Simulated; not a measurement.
## One reagent, a row of partners

Four-centre ligand exchange: HCl meets different compounds of Si. Each row is one chosen step, not always the lowest open to these reactants.

Gas-phase electronic energies, without zero-point energy, by CCSD(T) at an estimated basis limit (MP2 extrapolated from triple and quadruple zeta, plus CCSD(T) − MP2 in triple zeta); the program, def2-TZVPP and QZVPP, frozen cores, on PBE0-D4/def2-TZVP structures. Extrapolation: Hartree–Fock as exp(−7.88 √X), correlation as X^−2.97. All energies, in eV, count from the separated reactants, without counterpoise correction; the start and end structures are the complexes reached by relaxing down from the saddle, and deeper ones may exist. Brackets give SMILES, or, where every atom is bracketed, only which atoms are joined. Steps whose reference was doubtful or whose search ended elsewhere are left out.

| reactants | products | broken | formed | start structure | saddle | end structure | saddle by PBE-D4/TZ |
| --- | --- | --- | --- | --- | --- | --- | --- |
| C₃H₁₀Si (C[SiH](C)C) + HCl | C₂H₇ClSi (C[SiH](C)Cl) + CH₄ | Cl–H, C–Si | Cl–Si, C–H | -0.108 | 1.659 | -1.256 | 1.337 |
| Si₄H₁₀O ([OH][Si]([SiH3])([SiH3])[SiH3]) + HCl | Si₃H₇ClO ([OH][Si]([SiH3])([SiH3])[Cl]) + SiH₄ | Cl–H, Si–Si | Cl–Si, H–Si | -0.075 | 1.062 | -1.200 | 0.707 |
| CH₆OSi ([CH3][SiH2][OH]) + HCl | CH₅ClSi ([CH3][SiH2][Cl]) + H₂O | Cl–H, O–Si | Cl–Si, H–O | -0.245 | 0.876 | -0.275 | 0.637 |
| CH₆OSi ([CH3][O][SiH3]) + HCl | SiH₃Cl ([SiH3][Cl]) + CH₄O ([CH3][OH]) | Cl–H, O–Si | Cl–Si, H–O | -0.257 | 0.560 | -0.224 | 0.349 |
| SiH₃F ([F][SiH3]) + HCl | SiH₃Cl ([SiH3][Cl]) + HF | Cl–H, F–Si | Cl–Si, F–H | -0.119 | 1.558 | 0.203 | 1.119 |
| SiNH₄F ([NH2][SiH2][F]) + HCl | SiNH₄Cl ([NH2][SiH2][Cl]) + HF | Cl–H, F–Si | Cl–Si, F–H | -0.164 | ? | 0.273 | 1.020 |

**Question.** Fit a straight line of the saddle against the PBE-D4 saddle to the 5 complete rows, and use it to predict the missing value.

**Answer.** Means: x̄ = 0.830, ȳ = 1.143. Σ(x − x̄)(y − ȳ) = 0.7235 and Σ(x − x̄)² = 0.6243, so the slope is 1.159 (correlation 0.99). For x = 1.020: y = 1.143 + 1.159 × (1.020 − (0.830)) = 1.363 eV. The calculation gives 1.415 eV, so the line misses by 0.052 eV.

Above its own start structure that saddle lies 1.579 eV.

**Question.** How do the PBE-D4 saddles lie against the coupled-cluster estimate?

**Answer.** All lower, by 0.211 to 0.439 eV.

No T1 diagnostic of these runs exceeds 0.015.

For scale, one of the runs: CCSD(T)/def2-TZVPP, 395 basis functions, launched by `dft run in.yaml --threads 4 --pin off --events-out ev --progress --plain --max-ram 66560MiB --backend cuda --devices 0, --max-vram 37GiB`. Hardware: 4 CPU threads of an AMD EPYC 7R13 and a share of one NVIDIA H100, shared host. Wall time 12 s; peak host memory 0.89 GiB.
